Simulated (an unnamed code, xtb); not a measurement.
**Isomers of C2H10SiSn in order of energy**

9 gas-phase structures of C2H10SiSn, found in a search over its isomers (lower ones may exist). Each was relaxed with GFN2-xTB; where two conformers were screened, the lower at r2SCAN-D4/def2-SVP is listed:

A. `CC[SiH2][SnH3]`, a singlet
B. `[CH3][SnH2][CH2][SiH3]`, a singlet
C. `C[CH2][SnH2][SiH3]`, a singlet
D. `C[SiH2][CH2][SnH3]`, a singlet
E. `[CH3][SnH]([CH3])[SiH3]`, a singlet
F. `C[C@H]([SiH3])[SnH3]`, a singlet
G. `C[SiH2][SnH2][CH3]`, a singlet
H. `[SiH3]C[CH2][SnH3]`, a singlet
I. `C[SiH](C)[SnH3]`, a singlet

Which do you expect lowest at r2SCAN-D4/def2-SVP, and how would the others follow?

Calculated order at r2SCAN-D4/def2-SVP: I (0.0), G (4.8), E (9.2), D (11.0), A (11.2), B (15.6), C (15.8), F (24.0), H (25.5) kcal/mol. Less than 1 kcal/mol parts D and A; B and C, so the order within those pairs means little.

Energies above the lowest of each column, in kcal/mol; the last columns are at PBE0-D3(BJ)/def2-SVP geometries and were run for some of them only (a dash: not run or not comparable):

| structure | GFN2-xTB | HF/STO-3G | r2SCAN-D4/def2-SVP | PBE0-D3(BJ)/def2-SVP | CCSD(T)/def2-SVP + ΔMP2/def2-TZVPP |
| --- | --- | --- | --- | --- | --- |
| I | 3.2 | 0.0 | 0.0 | 0.0 | 0.0 |
| G | 7.7 | 1.1 | 4.8 | 5.5 | 3.5 |
| E | 12.9 | 1.8 | 9.2 | 9.8 | – |
| D | 19.2 | 9.6 | 11.0 | 11.8 | – |
| A | 0.0 | 10.4 | 11.2 | 10.1 | – |
| B | 23.1 | 12.5 | 15.6 | – | – |
| C | 4.6 | 13.0 | 15.8 | – | – |
| F | 16.4 | 25.4 | 24.0 | – | – |
| H | 15.6 | 23.7 | 25.5 | – | – |

CCSD(T)/def2-SVP + ΔMP2/def2-TZVPP puts I lowest of those it was run on; GFN2-xTB picks A. Flexible structures stand in one conformer each, not always the lowest. Frequencies (PBE0-D3(BJ)/def2-SVP) were run for G, I alone. Atoms past krypton carry core potentials in the def2 sets, without spin–orbit terms. ΔMP2 is the change of the MP2 energy from the smaller to the larger basis.

Over these structures GFN2-xTB departs from r2SCAN-D4/def2-SVP by 7.5 kcal/mol on average once a common shift is removed. The r2SCAN-D4/def2-SVP energy: about 2.1 s on a shared host (unnamed code, xtb 6.7.1).

Hardware for the timed runs behind this: 2 threads of Arm Neoverse V2. The machines were shared, and the unnamed code was a development build.
